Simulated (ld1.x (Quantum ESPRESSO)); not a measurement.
radon: one change to a TM semilocal potential, before and after

```json
{"Element": "radon (Rn)", "Generator": "ld1.x (Quantum ESPRESSO) 7.5", "Type": "norm-conserving Troullier–Martins (semilocal form)", "Functional": "LDA (PZ)", "Relativity": "scalar-relativistic", "Frozen core": "[Xe] 4f14", "Valence charge": "18", "Reference configuration": "5d10 6s2 6p6", "Partial waves": "6s (bound): rc 1.50 bohr; 5d (bound): rc 1.55 bohr; 6p (bound): rc 1.95 bohr", "Local potential": "the p channel", "Core correction": "none"}
```

Change: all radii scaled by about 0.75 (s 1.12, p 1.46, d 1.16 bohr).

Cutoffs: the cutoffs (Ry, on a coarse ladder) from which the occupation-weighted sum of valence levels, in a spherical-Bessel basis at the reference potential, stays within 10 and 1 mRy of its value at 400 Ry; they do not see the model core or the augmentation charge, which bear on the density cutoff. Errors are all-electron minus pseudo energies relative to the spin-unpolarised reference configuration.

Question: What does the change do?

Answer: A bound ghost appears in s, which as a rule spoils a file; the number of tests that count goes from 9 to 8; of the 8 tests that both files solve, the error grows in 7 and shrinks in 1 by more than 15 % and 0.3 meV (median size 6.7 → 125.2 meV). A semilocal file is local in each channel, so a ghost entry of none says nothing of the separable form that plane-wave codes build from it.

```tsv
quantity	base	changed
cutoff, loose	70 Ry	200 Ry
cutoff, tight	140 Ry	over 300 Ry
loose cutoff by channel (10 mRy a level)	s 40 Ry, d 55 Ry, p 15 Ry	s 180 Ry, d 55 Ry, p 120 Ry
bound ghosts	none	s
tests counted (converged, no solver errors)	9 of 9	8 of 9
error for 5d10 6s2 6p5, meV [ΔE 11.95 eV]	-3.0	+11
error for 5d10 6s2 6p4, meV [ΔE 32.56 eV]	-1.0	+70
error for 5d10 6s2 6p3, meV [ΔE 62.56 eV]	+10	+207
error for 5d10 6s1 6p6, meV [ΔE 27.03 eV]	+1.2	+148
error for 5d10 6s2 6p5.5, meV [ΔE 4.94 eV]	-1.9	+1.3
error for 5d9 6s2 6p6, meV [ΔE 53.41 eV]	-104	+672
error for 5d10 6s2 6p2, meV [ΔE 102.51 eV]	+35	+445
error for 5d10 6s2 6p4 (spin-polarised), meV [ΔE 31.99 eV]	+17	+103
```

Changed file: Tests not counted: 5d10 6s2 6p5 (spin-polarised) (pseudo-atom not self-consistent, printed error +27.1 eV). A true bound ghost makes a file unfit for plane-wave use even where its test errors are small: the radial tests pick states by their node count and pass the ghost by. Where a test does run into it, the solver fails or the error is huge.

Run times: of two timed runs behind this, the shorter needed 2 s of wall time and the longer 3.5 s, on one thread (processor not recorded).
